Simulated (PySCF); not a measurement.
Al(Cl)(OH)2(OH2) (AlClH₄O₃), SMILES O.[OH][Al]([OH])[Cl] (of its parts, which are bonded in the computed structure), neutral, multiplicity 1. Atoms are numbered in the order given.

```xyz
9

Al    -0.1921    -0.2306     0.0000
Cl     1.8872     0.2123     0.0000
O     -0.9046    -0.7306     1.4885
H     -0.4693    -1.2547     2.1644
O     -0.9046    -0.7306    -1.4885
H     -0.4693    -1.2547    -2.1644
O     -1.3054     1.3852     0.0000
H     -1.8651     1.2526     0.7871
H     -1.8651     1.2526    -0.7871
```

Geometry optimised at B3LYP-D3(BJ)/def2-SVP. The structure was generated by enumeration; whether it is a known compound was not checked. Other conformers were not sampled.

Computed with TDDFT-PBE0/def2-SVPD (PySCF).

Vertical excitations.  State labels are in the subgroup Cs.

Computed lowest excited states:
| state | symmetry | energy (eV) | λ (nm) | f | main pairs |
|---|---|---|---|---|---|
| S1 | A" | 6.60 | 188 | 0.002 | HOMO→LUMO 92 % |
| S2 | A" | 7.01 | 177 | 0.048 | HOMO−2→LUMO 92 % |
| S3 | A' | 7.03 | 176 | 0.008 | HOMO−1→LUMO 95 % |
| S4 | A' | 7.21 | 172 | 0.084 | HOMO−3→LUMO 94 % |
| S5 | A" | 7.75 | 160 | 0.000 | HOMO→LUMO+1 90 % |
| S6 | A' | 7.83 | 158 | 0.163 | HOMO−4→LUMO 92 % |
| S7 | A" | 7.84 | 158 | 0.001 | HOMO−5→LUMO 90 % |
| S8 | A' | 8.19 | 151 | 0.005 | HOMO→LUMO+2 36 %, HOMO−3→LUMO+1 25 %, HOMO−1→LUMO+1 24 % |
| S9 | A" | 8.25 | 150 | 0.041 | HOMO−2→LUMO+1 88 % |
| S10 | A' | 8.32 | 149 | 0.068 | HOMO−1→LUMO+1 53 %, HOMO−3→LUMO+1 40 % |
| T1 | A" | 6.45 | 192 | 0 | HOMO→LUMO 85 % |
| T2 | A" | 6.83 | 182 | 0 | HOMO−2→LUMO 83 % |
| T3 | A' | 6.89 | 180 | 0 | HOMO−1→LUMO 89 % |
| T4 | A' | 6.94 | 179 | 0 | HOMO−3→LUMO 83 % |
Triplets are in the Tamm–Dancoff approximation, which puts them higher than full response would, so one can lie above its singlet here.
